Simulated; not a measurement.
Species: Rn77+. Configuration: [He] 2s2 2p5. Calculated with a radial shooting solver on a logarithmic mesh with Libxc functionals: scalar-relativistic Kohn-Sham, LB94 model potential, spin-polarised, spherical densities, finite nucleus; open shells are filled with parallel spins first (spin-orbit coupling, left out, can overturn this in heavy ions); Fermi nuclear charge, rms radius 5.6915 fm.

Unscreened Slater integrals over Kohn-Sham orbitals (hartree). They are taken over the spin-up orbitals. Empty in this configuration: 3s.

integral     value
F0(2p,2p)   16.089
F2(2p,2p)   7.5898
F0(2p,2s)   15.152
G1(2p,2s)   8.7490
F0(2p,1s)   21.983
G1(2p,1s)   4.2185
F0(2p,3s)   7.9034
G1(2p,3s)  0.86099
F0(2s,2s)   14.581
F0(2s,1s)   20.796
G0(2s,1s)   2.2199
F0(2s,3s)   7.7848
G0(2s,3s)  0.69957
F0(1s,1s)   63.750
F0(1s,3s)   9.2796
G0(1s,3s)  0.53563
F0(3s,3s)   6.0636

Derived for the open shells (J is the average intra-shell exchange parameter used in DFT+U). 2p: J = F2/5 = 1.518 hartree.

Run time: the run behind this took 0.14 s (wall time) on one thread (processor not recorded).
